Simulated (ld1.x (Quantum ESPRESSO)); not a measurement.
# Building the PAW potential for Fr (LDA (PZ), scalar-relativistic).

Input for ld1.x (Quantum ESPRESSO) 7.5:

```
&input
   title='Fr', zed=87., rel=1, dft='PZ', iswitch=3,
   config='[Rn] 6d0 7s1 7p0',
   nld=3, rlderiv=5.15, eminld=-2.0, emaxld=5.0, deld=0.02
 /
 &inputp
   pseudotype=3, lpaw=.true., tm=.true., lloc=-1, rcloc=4.65,
   nlcc=.true., new_core_ps=.true., rcore=3.15,
   which_augfun='BG', rmatch_augfun=2.90,
   file_pseudopw='Fr.UPF', file_wfcaegen='ae.wfc', file_wfcncgen='nc.wfc', file_beta='beta', file_chi='chi', file_wfcusgen='us.wfc'
 /
6
7S  1  0   1.00   0.00  3.85  4.75  0.0
7S  1  0   0.00   0.30  3.85  4.75  0.0
7P  2  1   0.00   0.00  3.60  4.35  0.0
7P  2  1   0.00   2.10  3.60  4.35  0.0
6D  3  2   0.00   0.00  3.70  4.20  0.0
6D  3  2   0.00   0.50  3.70  4.20  0.0
 &test
   configts(1)='6d0 7s1 7p0'
 /
```

Command:

```bash
ld1.x < Fr.in > Fr.out
```

Output (shortened: banner, matrices, multipoles, cross overlaps and the repeated all-electron block are left out):

```
[... start of the log left out ...]
     [... 1 repeated lines left out ...]
     WARNING: using Bloechl style augmentation functions is not a good idea, as analytical overlap are not implemented in pwscf: use BESSEL or GAUSS instead.
     [... 1 repeated lines left out ...]
     WARNING: using Bloechl style augmentation functions is not a good idea, as analytical overlap are not implemented in pwscf: use BESSEL or GAUSS instead.
     [... 1 repeated lines left out ...]
     WARNING: using Bloechl style augmentation functions is not a good idea, as analytical overlap are not implemented in pwscf: use BESSEL or GAUSS instead.
     [... 1 repeated lines left out ...]
     WARNING: using Bloechl style augmentation functions is not a good idea, as analytical overlap are not implemented in pwscf: use BESSEL or GAUSS instead.
     [... 1 repeated lines left out ...]
     WARNING: using Bloechl style augmentation functions is not a good idea, as analytical overlap are not implemented in pwscf: use BESSEL or GAUSS instead.
     [... 1 repeated lines left out ...]
     WARNING: using Bloechl style augmentation functions is not a good idea, as analytical overlap are not implemented in pwscf: use BESSEL or GAUSS instead.
     [... 1 repeated lines left out ...]
     WARNING: using Bloechl style augmentation functions is not a good idea, as analytical overlap are not implemented in pwscf: use BESSEL or GAUSS instead.
     [... 1 repeated lines left out ...]
     WARNING: using Bloechl style augmentation functions is not a good idea, as analytical overlap are not implemented in pwscf: use BESSEL or GAUSS instead.
     [... 1 repeated lines left out ...]
     WARNING: using Bloechl style augmentation functions is not a good idea, as analytical overlap are not implemented in pwscf: use BESSEL or GAUSS instead.
     [... 1 repeated lines left out ...]
     WARNING: using Bloechl style augmentation functions is not a good idea, as analytical overlap are not implemented in pwscf: use BESSEL or GAUSS instead.
     [... 1 repeated lines left out ...]
     WARNING: using Bloechl style augmentation functions is not a good idea, as analytical overlap are not implemented in pwscf: use BESSEL or GAUSS instead.
     [... 1 repeated lines left out ...]
     WARNING: using Bloechl style augmentation functions is not a good idea, as analytical overlap are not implemented in pwscf: use BESSEL or GAUSS instead.
     [... 1 repeated lines left out ...]
     WARNING: using Bloechl style augmentation functions is not a good idea, as analytical overlap are not implemented in pwscf: use BESSEL or GAUSS instead.
     [... 1 repeated lines left out ...]
     WARNING: using Bloechl style augmentation functions is not a good idea, as analytical overlap are not implemented in pwscf: use BESSEL or GAUSS instead.
     Gaussians generated with zeta:     3.679121

 %%%%%%%%%%%%%%%%%%%%%%%%%%%%%%%%%%%%%%%%%%%%%%%%%%%%%%%%%%%%%%%%%%%%%%%%%%%%%%
     Error in routine new_paw_hamiltonian (1):
     negative rho
 %%%%%%%%%%%%%%%%%%%%%%%%%%%%%%%%%%%%%%%%%%%%%%%%%%%%%%%%%%%%%%%%%%%%%%%%%%%%%%

     stopping ...
```

The run stopped because the spherical valence density built from the smooth waves and the augmentation charge turned negative at some radius.

The run took about 0.25 s on one core of a shared server CPU.
